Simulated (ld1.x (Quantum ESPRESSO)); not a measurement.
# Cutoff test, selenium, TM

Se (Z = 34), norm-conserving Troullier–Martins (Kleinman–Bylander form), made with ld1.x (Quantum ESPRESSO) 7.5 (BLYP, fully relativistic). Core [Ar] 3d10, reference 4s2 4p2 (charge +2). Waves: 4s (bound): rc 1.15 bohr; 4p (bound): rc 1.30 bohr. Local part: the p channel. Core correction: none.

Open shells are filled in proportion to 2j + 1 (rel_dist='average').

The pseudo-atom Hamiltonian at the reference potential is diagonalised in spherical Bessel functions j_l(qr) that vanish at 20 bohr, with q² up to the cutoff. All-electron valence levels (Ry): 4s -2.7609, 4p1/2 -1.8908, 4p3/2 -1.8526.

Question: How do the lowest levels (Ry) of each channel move with the cutoff, and are there ghosts?

Answer:

```
cutoff (Ry)     s #1  p1/2 #1  p1/2 #2  p3/2 #1     d #1     f #1     f #2  Σ f·Δε (mRy)
          8  -2.5303  -1.8221  -0.6221  -1.8221  -0.8125  -0.3122  -0.1722         546.3
         21  -2.6691  -1.8310  -0.6239  -1.8310  -0.8188  -0.3127  -0.1726         250.9
         45  -2.7374  -1.8513  -0.6293  -1.8513  -0.8208  -0.3127  -0.1726          73.9
         70  -2.7538  -1.8635  -0.6329  -1.8635  -0.8220  -0.3128  -0.1726          16.5
        120  -2.7596  -1.8645  -0.6331  -1.8645  -0.8223  -0.3128  -0.1726           2.8
        230  -2.7606  -1.8647  -0.6331  -1.8647  -0.8224  -0.3128  -0.1726           0.6
        400  -2.7609  -1.8647  -0.6331  -1.8647  -0.8224  -0.3128  -0.1726           0.0
```

Result: no extra level below or beside the all-electron valence levels (s, p1/2, p3/2, d, f tested); 10 mRy is reached at 100 Ry and 1 mRy at 180 Ry.

The potential misses its own reference levels by up to 0.4 eV.

Time and hardware: the run behind this needed 2.5 s on one thread (processor not recorded).
